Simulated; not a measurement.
Species: C$_{3}$H$_{6}$Si, SMILES `C=C=C[SiH3]` (charge 0, multiplicity 1).

**Question.** Give a relaxed geometry from PBE-D3(BJ)/def2-TZVP.

**Answer.** the end point of this relaxation (outside a Z-matrix the atoms follow the SMILES, hydrogens last).
Cartesian coordinates (Å) in one orientation:
```xyz
10

C     -2.069    -0.444    -0.648
C     -0.969    -0.427     0.061
C      0.150    -0.385     0.740
Si     1.635     0.578     0.135
H     -2.242    -1.211    -1.407
H     -2.851     0.303    -0.497
H      0.215    -0.930     1.690
H      2.811    -0.333    -0.035
H      1.303     1.220    -1.170
H      2.016     1.628     1.132
```
